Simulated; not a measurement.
Gas-phase electronic energies from the program, PBE0-D4/def2-TZVP geometries. CCSD(T)/CBS is the MP2 limit (def2-TZVPP, def2-QZVPP) plus CCSD(T) − MP2 in def2-TZVPP, frozen cores. def2 core potentials past Kr. For Sn outer-core shells are correlated without core-valence functions, which leaves a few kJ/mol of doubt a bond.

`B[SiH](C)C` + `[CH3][SnH2][SiH3]` → `[BH2][SnH]([CH3])[SiH3]` + `C[SiH2]C`  (formal exchange of groups at a B–Si bond)

| species | CCSD(T)/CBS(def2) energy (Eh) |
| --- | --- |
| `B[SiH](C)C` | -395.37653 |
| `[CH3][SnH2][SiH3]` | -545.95552 |
| `[BH2][SnH]([CH3])[SiH3]` | -571.32411 |
| `C[SiH2]C` | -370.01595 |

Q: Work out ΔE.

A: ΔE = (-571.32411) + (-370.01595) − (-395.37653) − (-545.95552) = -0.00801 Eh = -21.0 kJ/mol.

Largest T1 diagnostic among the species: 0.013.

In def2-TZVPP, CCSD(T) changes the Hartree–Fock value by −3.1 kJ/mol (the triples alone add −0.6 kJ/mol) and MP2 changes it by −9.0 kJ/mol.

Wall times of runs on species here: PBE0-D4/def2-TZVP vibrational analysis (2 runs), 87 s to 2 min each. They ran on 2 to 4 threads (processor not recorded). Development build of the program.
